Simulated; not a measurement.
Ideal-gas functions of H4InNOS, SMILES `[NH2][In]([OH])[SH]` at 500 K and 1 bar, from a frequency run at PBE0-D4/def2-TZVP.

Molar mass 180.92 g/mol, point group C1 (symmetry number 1), electronic degeneracy 1, moments of inertia 102.061, 216.606, 317.998 u Å². Harmonic wavenumbers (cm⁻¹, unscaled): 93, 121, 131, 177, 254, 283, 349, 442, 600, 623, 663, 786, 823, 1554, 2712, 3561, 3664, 3899.

Use S(trans) = R[1.5 ln M + 2.5 ln T − 1.1517]; rotational temperatures θ = 24.2544 K / I; S(rot) = R[ln(√π/σ · √(T³/θAθBθC)) + 1.5]; for each mode x = 1.438777 ν̃/T, S = R[x/(eˣ − 1) − ln(1 − e⁻ˣ)] and H = RT x/(eˣ − 1); 1 cm⁻¹ = 0.0119627 kJ/mol; R = 8.31446 J/(mol·K).

Problem. By hand: the entropy, in J/(mol·K).

Solution. Translation 184.4. Rotation: θ = 0.2376, 0.112, 0.0763 K, giving 120.5. Vibration, mode by mode: 19.30, 17.13, 16.48, 14.01, 11.10, 10.25, 8.62, 6.85, 4.74, 4.49, 4.10, 3.10, 2.85, 0.53, 0.03, 0.00, 0.00, 0.00, in all 123.6. Electronic 0.0. Sum 428.5 J/(mol·K).

Problem. By hand: H − E and G − E in kJ/mol, counted from the electronic energy.

Solution. Zero-point energy ½ × 20735 × 0.0119627 = 124.0; thermal vibration 30.5; translation, rotation and pV give 4 RT = 16.6. H − E = 171.1 kJ/mol, and G − E = 171.1 − 500 × 428.5/1000 = -43.2 kJ/mol.

Vibration gives 29 % of the entropy, 52.9 J/(mol·K) of it from the modes under 150 cm⁻¹: soft modes count most, and the harmonic formula is weakest for them. The sum counts one conformer and one mirror image; others add a mixing term.

Wall times of runs on this molecule (8 atoms): PBE0-D4/def2-TZVP relaxation, 25 s; PBE0-D4/def2-TZVP vibrational analysis, 84 s. They ran on 4 threads of AMD EPYC 7B13. The hosts were shared with other jobs. The program was a development build.
